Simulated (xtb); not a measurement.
C₆H₁₀O₂, singlet, at a GFN2-xTB geometry.

Input for xtb:
```
$ xtb mol.xyz --gfn 2 --etemp 1000 --json

# file mol.xyz
18

C     -2.03773908     1.52533617    -0.86313252
C     -1.49269935     0.51085955    -0.19960900
C     -2.23117021    -0.35568619     0.76832648
C     -0.05223104     0.21327152    -0.43018335
O      0.66353829     0.83470224    -1.17780370
O      0.36004950    -0.84169415     0.28586103
C      1.73014860    -1.21487093     0.15670106
C      2.62267592    -0.38157608     1.06574614
H     -1.44574586     2.10968278    -1.54692388
H     -3.07290832     1.79630648    -0.74536964
H     -1.76368368    -0.30425766     1.74997651
H     -2.19612203    -1.39414572     0.44415090
H     -3.26784852    -0.03982400     0.84832338
H      2.03507474    -1.08974821    -0.88773376
H      1.76434649    -2.27137817     0.43174035
H      3.64889395    -0.72869457     0.98695716
H      2.58014649     0.66331239     0.76821690
H      2.29523560    -0.46932248     2.09911069
```

Task: What does this run give for the HOMO-LUMO gap, dipole moment, total energy (a free energy at this electronic temperature), partial charges in atom order?

Result: 
```
Quantity                                                                                                                                                                                                                              Result
-----------------------------------------------------------  -------------------------------------------------------------------------------------------------------------------------------------------------------------------------------
HOMO-LUMO gap                                                                                                                                                                                                                        3.88 eV
dipole moment                                                                                                                                                                                                                         2.35 D
total energy (a free energy at this electronic temperature)                                                                                                                                                                      -26.0634 Eh
partial charges in atom order                                C1 -0.08, C2 -0.01, C3 -0.11, C4 0.35, O5 -0.42, O6 -0.27, C7 0.08, C8 -0.11, H9 0.07, H10 0.06, H11 0.06, H12 0.06, H13 0.05, H14 0.06, H15 0.05, H16 0.05, H17 0.06, H18 0.05
```
